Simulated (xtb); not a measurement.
F3Ge, charge +1, singlet, at a GFN2-xTB geometry (a state made from the parent by changing its charge); GFN2-xTB with ALPB(ch2cl2) run with xtb.

Here is a job for xtb.
```
$ xtb mol.xyz --gfn 2 --chrg 1 --alpb ch2cl2 --json

# file mol.xyz
4

F     -1.06955497    -1.29731150     0.03732072
Ge     0.00000000     0.00000000    -0.00000000
F      1.65849644    -0.27790088    -0.02276996
F     -0.58894146     1.57521237    -0.01455076
```

The log (banner, timings and long lists left out):

```
   ID    Z sym.   atoms
    1    9 F      1, 3, 4
    2   32 Ge     2

           -------------------------------------------------
          |                Calculation Setup                |
           -------------------------------------------------

           -------------------------------------------------
          |                 G F N 2 - x T B                 |
           -------------------------------------------------

      * Solvation model:               ALPB
        Solvent                        ch2cl2
        Parameter file                 internal GFN2-xTB/ALPB
        Dielectric constant                8.9300E+00
        Reference state                gsolv [1 M gas/solution]
        Free energy shift                  4.1487E-03 Eh       2.6033E+00 kcal/mol
        Temperature                        2.9815E+02 K
        Density                            1.3300E+00 kg/L
        Solvent mass                       8.4930E+01 g/mol
        Interaction kernel             P16
        Born radius scaling (c1)           1.5691E+00
        Born radii integrator          GBOBC
        Born offset                        0.0000E+00 a0       0.0000E+00 AA
        H-bond correction              false
        Ion screening                  false
        Surface tension                    1.0000E-05 Eh       1.5569E+01 dyn/cm
        Grid points                               230 per atom

          ...................................................
          :                      SETUP                      :
          :.................................................:
          :  # basis functions                  22          :
          :  # atomic orbitals                  21          :
          :  # shells                            9          :
          :  # electrons                        24          :
          :  max. iterations                   250          :
          :  Hamiltonian                  GFN2-xTB          :
          :  restarted?                      false          :
          :  GBSA solvation                   true          :
          :  PC potential                    false          :
          :  electronic temp.          300.0000000     K    :
          :  accuracy                    1.0000000          :
          :  -> integral cutoff          0.2500000E+02      :
          :  -> integral neglect         0.1000000E-07      :
          :  -> SCF convergence          0.1000000E-05 Eh   :
          :  -> wf. convergence          0.1000000E-03 e    :
          :  Broyden damping             0.4000000          :
          :  net charge                          1          :
          :  unpaired electrons                  0          :
          ...................................................

 iter      E             dE          RMSdq      gap      omega  full diag
   1    -13.6039288 -0.136039E+02  0.297E+01    2.61       0.0  T
   2    -13.6944400 -0.905113E-01  0.160E+01   11.73       1.0  T
   3    -15.5831434 -0.188870E+01  0.153E+01    3.55       1.0  T
   4    -15.3128614  0.270282E+00  0.115E+01    3.21       1.0  T
   5    -15.7053933 -0.392532E+00  0.223E+00    4.41       1.0  T
   6    -15.7163964 -0.110031E-01  0.172E+00    4.31       1.0  T
   7    -15.7215412 -0.514487E-02  0.128E+00    4.25       1.0  T
   8    -15.7280657 -0.652441E-02  0.110E-01    4.06       1.0  T
   9    -15.7280757 -0.100179E-04  0.456E-02    4.07       1.1  T
  10    -15.7280839 -0.823398E-05  0.123E-02    4.07       4.1  T
  11    -15.7280843 -0.396915E-06  0.469E-03    4.07      10.7  T
  12    -15.7280844 -0.584237E-07  0.319E-04    4.07     156.7  T
  13    -15.7280844 -0.294062E-09  0.197E-04    4.07     254.4  T

   *** convergence criteria satisfied after 13 iterations ***

         :::::::::::::::::::::::::::::::::::::::::::::::::::::
         ::                     SUMMARY                     ::
         :::::::::::::::::::::::::::::::::::::::::::::::::::::
         :: total energy             -15.711771881732 Eh    ::
         :: total w/o Gsasa/hb       -15.711738188699 Eh    ::
         :: gradient norm              0.003084548830 Eh/a0 ::
         :: HOMO-LUMO gap              4.071952311762 eV    ::
         ::.................................................::
         :: SCC energy               -15.728084259632 Eh    ::
         :: -> isotropic ES            0.129297983695 Eh    ::
         :: -> anisotropic ES          0.003987228784 Eh    ::
         :: -> anisotropic XC         -0.004925467034 Eh    ::
         :: -> dispersion             -0.001237643806 Eh    ::
         :: -> Gsolv                  -0.080336613162 Eh    ::
         ::    -> Gelec               -0.080302920128 Eh    ::
         ::    -> Gsasa               -0.004182390394 Eh    ::
         ::    -> Ghb                  0.000000000000 Eh    ::
         ::    -> Gshift               0.004148697361 Eh    ::
         :: repulsion energy           0.016312377900 Eh    ::
         :: add. restraining           0.000000000000 Eh    ::
         :: total charge               1.000000000000 e     ::
         :::::::::::::::::::::::::::::::::::::::::::::::::::::

           -------------------------------------------------
          |                Property Printout                |
           -------------------------------------------------

    * Orbital Energies and Occupations

         #    Occupation            Energy/Eh            Energy/eV
      -------------------------------------------------------------
         1        2.0000           -1.0281499             -27.9774
         2        2.0000           -0.9960868             -27.1049
         3        2.0000           -0.9960868             -27.1049
         4        2.0000           -0.8232539             -22.4019
         5        2.0000           -0.7174561             -19.5230
         6        2.0000           -0.7174561             -19.5230
         7        2.0000           -0.7048758             -19.1806
         8        2.0000           -0.6939466             -18.8832
         9        2.0000           -0.6939466             -18.8832
        10        2.0000           -0.6890873             -18.7510
        11        2.0000           -0.6890873             -18.7510
        12        2.0000           -0.6850723             -18.6418 (HOMO)
        13                         -0.5354308             -14.5698 (LUMO)
        14                         -0.4174733             -11.3600
        15                         -0.2174010              -5.9158
        16                         -0.2174010              -5.9158
        17                         -0.1849609              -5.0330
        18                         -0.1849609              -5.0330
        19                          0.0524507               1.4273
        20                          0.6170713              16.7914
        21                          0.6170713              16.7914
      -------------------------------------------------------------
                  HL-Gap            0.1496415 Eh            4.0720 eV
             Fermi-level           -0.6102515 Eh          -16.6058 eV

     #   Z          covCN         q      C6AA      α(0)
     1   9 F        0.717     0.115     8.451     3.433
     2  32 Ge       2.152     0.656   233.000    31.635
     3   9 F        0.717     0.115     8.451     3.433
     4   9 F        0.717     0.115     8.451     3.433

 Mol. C6AA /au·bohr⁶  :        542.067903
 Mol. C8AA /au·bohr⁸  :      32011.597655
 Mol. α(0) /au        :         41.932997

Wiberg/Mayer (AO) data.
largest (>0.10) Wiberg bond orders for each atom

 ---------------------------------------------------------------------------
     #   Z sym  total        # sym  WBO       # sym  WBO       # sym  WBO
 ---------------------------------------------------------------------------
     1   9 F    1.697 --     2 Ge   1.342     3 F    0.178     4 F    0.178
     2  32 Ge   4.025 --     4 F    1.342     1 F    1.342     3 F    1.342
     3   9 F    1.697 --     2 Ge   1.342     1 F    0.178     4 F    0.178
     4   9 F    1.697 --     2 Ge   1.342     3 F    0.178     1 F    0.178
 ---------------------------------------------------------------------------

Topologies differ in total number of bonds
Writing topology from bond orders to xtbtopo.mol

molecular dipole:
                 x           y           z       tot (Debye)
 q only:       -0.000       0.000       0.000
   full:       -0.000       0.000       0.000       0.000
molecular quadrupole (traceless):
                xx          xy          yy          xz          yz          zz
 q only:        0.869      -0.001       0.869      -0.042      -0.040      -1.738
  q+dip:        0.269      -0.000       0.269      -0.013      -0.012      -0.538
   full:       -1.366       0.001      -1.366       0.067       0.063       2.732

           -------------------------------------------------
          | TOTAL ENERGY              -15.711771881732 Eh   |
          | GRADIENT NORM               0.003084548830 Eh/α |
          | HOMO-LUMO GAP               4.071952311762 eV   |
           -------------------------------------------------

normal termination of xtb
```
